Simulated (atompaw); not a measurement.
# An all-electron radial function and its pseudo partner (Np)

Columns: radius, all-electron u(r) and pseudo u(r) of the 7s shell (level -4.77 eV) of neptunium in the configuration [Xe] 4f14 5d10 5f4 6s2 6p6 6d1 7s1.5 7p0.5; PBE, scalar-relativistic, PAW (atompaw) scheme, atompaw 4.2.0.5.

```tsv
r (bohr)	all-electron	pseudo
0.115	0.0871	-0.1408
0.231	-0.1225	-0.2739
0.346	-0.0058	-0.3890
0.462	0.1572	-0.4813
0.577	0.1647	-0.5446
0.692	0.0586	-0.5776
0.808	-0.0794	-0.5803
0.923	-0.1925	-0.5546
1.038	-0.2600	-0.5047
1.154	-0.2806	-0.4348
1.269	-0.2613	-0.3519
1.385	-0.2125	-0.2602
1.500	-0.1449	-0.1662
1.615	-0.0667	-0.0731
1.731	0.0164	0.0170
1.846	0.0980	0.1006
1.962	0.1763	0.1784
2.077	0.2480	0.2489
2.192	0.3124	0.3126
2.308	0.3696	0.3696
2.423	0.4184	0.4184
2.538	0.4597	0.4597
2.654	0.4940	0.4940
2.769	0.5215	0.5215
2.885	0.5430	0.5430
3.000	0.5590	0.5590
```

(1) How many radial nodes do the two functions have?

(2) At about which radius was the pseudo-wave matched?

(3) Is the pseudo-wave norm-conserving?

## Answers

(1) The all-electron 7s function has n − l − 1 = 6 (the table is too coarse to show those close to the nucleus); the pseudo-wave has 1, since 1 lower shell of the same l stays in the valence.

(2) 2.30 bohr, where the columns begin to agree (steps of 0.12 bohr).

(3) No, it belongs to a PAW set: the norm inside the radius is not constrained, and the difference is carried by the augmentation charge.

The atompaw run behind this took 11 s (wall time) on one thread (processor not recorded).
